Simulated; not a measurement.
C₂H₅BO₂, SMILES `C=COBO`. Total charge 0; spin multiplicity 1. The geometry is a stationary point of PBE0-D4/def2-TZVP. It is one conformer, not always the lowest.

```xyz
10

C     0.685   -0.088    1.612
C     1.035    0.514    0.486
O     0.214    0.762   -0.567
B    -0.691   -0.134   -1.050
O    -1.543    0.331   -1.993
H     1.420   -0.221    2.394
H    -0.320   -0.450    1.785
H     2.034    0.905    0.323
H    -0.704   -1.270   -0.666
H    -2.130   -0.350   -2.325
```

What is the dipole moment at ωB97M-V/def2-TZVPP? (Best estimate.)

Computed: 1.70 D, with components (-0.37, -1.65, 0.15) D in this frame, pointing from negative to positive charge.

And with PBE, r2SCAN, B3LYP? (Estimate.)

The calculation gave: PBE 1.56 D, r2SCAN 1.63 D, B3LYP 1.70 D.

Give the Mulliken charges with ωB97M-V, PBE, r2SCAN in def2-TZVPP. (Best estimate.)

Computed: 
```csv
atom,ωB97M-V,PBE,r2SCAN
C1,-0.23,-0.21,-0.20
C2,0.07,0.04,0.10
O3,-0.27,-0.19,-0.28
B4,0.17,0.14,0.26
O5,-0.25,-0.22,-0.29
H6,0.10,0.09,0.08
H7,0.09,0.08,0.08
H8,0.11,0.10,0.09
H9,0.03,-0.04,-0.04
H10,0.19,0.21,0.22
```

B3LYP here is the variant with VWN-RPA as its local correlation; programs differ in this.

Wall-clock times of runs on this molecule (10 atoms): PBE0-D4/def2-TZVPP single point, 3.2 s; B97M-V/def2-TZVPP single point, 12 s; wB97M-V/def2-TZVPP single point, 14 s; PBE0-D4/def2-TZVP relaxation, 33 s; PBE0-D4/def2-TZVP vibrational analysis, 2.6 min. They ran on 2 threads of Arm Neoverse V2. The hosts were shared, so the times are rough. The program was a development build.
